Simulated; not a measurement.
Isolated molecules relaxed with PBE0-D4/def2-TZVP; ΔE leaves out vibrations. CCSD(T)/CBS adds triple-zeta CCSD(T) − MP2 to the extrapolated MP2 energy (def2 sets, frozen cores). DFT in def2-TZVPP. HSE06 is defined as in plane-wave codes. For Ge outer-core shells are correlated without core-valence functions, which leaves a few kJ/mol of doubt a bond. Scalar relativity is left out up to krypton. Each species was taken in one conformer, which may not be the lowest.

`C[S][GeH2][CH3]` → `CSC` + `[GeH2]`  (germylene formation by 1,1-elimination)

`C[S][GeH2][CH3]`:

Cartesian coordinates in Å:
```
C 1.989 -0.347 0.495
S 1.052 1.106 1.041
Ge -1.010 0.375 0.668
C -1.328 0.104 -1.238
H 3.041 -0.132 0.681
H 1.709 -1.235 1.064
H 1.857 -0.534 -0.571
H -1.935 1.460 1.243
H -1.204 -0.952 1.431
H -2.352 -0.238 -1.402
H -1.175 1.040 -1.776
H -0.645 -0.647 -1.636
```

`CSC`:

Cartesian coordinates in Å:
```
C 1.368 0.059 0.023
S -0.022 0.502 1.069
C -1.369 -0.041 0.014
H 1.393 -1.016 -0.167
H 2.276 0.341 0.557
H 1.337 0.598 -0.926
H -1.314 -1.115 -0.176
H -2.299 0.174 0.541
H -1.371 0.499 -0.935
```

`[GeH2]`:

```xyz
3

Ge   -0.284   -0.581    0.375
H     0.140    0.907    0.764
H     0.144   -0.326   -1.139
```

```tsv
level	ΔE (kJ/mol)	difference from CCSD(T)/CBS
revPBE-D4	236.1	-16.2
PBE0-D4	256.1	3.8
r2SCANh-D4	264.2	11.9
ωB97M-V	240.0	-12.3
B2PLYP	240.1	-12.2
PBE-QIDH	270.1	17.8
r2SCAN	260.7	8.4
HSE06	248.2	-4.1
HF/def2-TZVPP	219.8	-32.5
HF/CBS(def2)	217.1	-35.2
CCSD(T)/CBS	252.3	0
```

Task: What do rigid-rotor, harmonic-oscillator terms from PBE0-D4/def2-TZVP frequencies (298.15 K, 1 bar) make of the CCSD(T)/CBS value? (An estimate is asked.)

Result: the program gave: ΔZPE = -12.6 kJ/mol, ΔH = +242.4 kJ/mol, ΔS = 139 J/(mol·K), ΔG = +200.9 kJ/mol.

Largest T1 diagnostic among the species: 0.012.

The D4 term adds +14.7 kJ/mol with B3LYP and +8.2 kJ/mol with PBE0; it sums over pairs of atoms, weighted by their polarisabilities, and B3LYP, whose exchange is more repulsive, gets the larger term. At CCSD(T), def2-SVP lies −14.0 kJ/mol from the extrapolated value and def2-TZVPP +4.8 kJ/mol. Leaving LDA and LC-ωPBE aside and taking each functional with its dispersion term where it has one, the values, not all of them listed here, spread over 49.8 kJ/mol, from BLYP-D4 to PBE-QIDH. LDA lies +39.7 kJ/mol from PBE without D4.

B3LYP here is the variant with VWN-RPA as its local correlation; programs differ in this.

CCSD(T)/CBS has its own doubt, a few kJ/mol and more with outer-core shells, so smaller differences from it don't rank the levels.

Wall-clock times of runs on species here (3 to 12 atoms): BLYP-D4/def2-TZVPP single point (3 runs), 0.45 to 1.5 s each; PBE-D4/def2-TZVPP single point (3 runs), 0.6 to 1.9 s each; CCSD(T)/def2-SVP single point (3 runs), 0.55 to 3 s each; B97M-V/def2-TZVPP single point (3 runs), 1.7 to 5.5 s each; PBE0-D4/def2-TZVP relaxation (3 runs), 2.7 to 13 s each; PBE0-D4/def2-TZVP vibrational analysis (3 runs), 3 to 74 s each. They ran on 2 to 4 threads of AMD EPYC 9R45 (where recorded). Some hosts were shared, and the program was a development build.
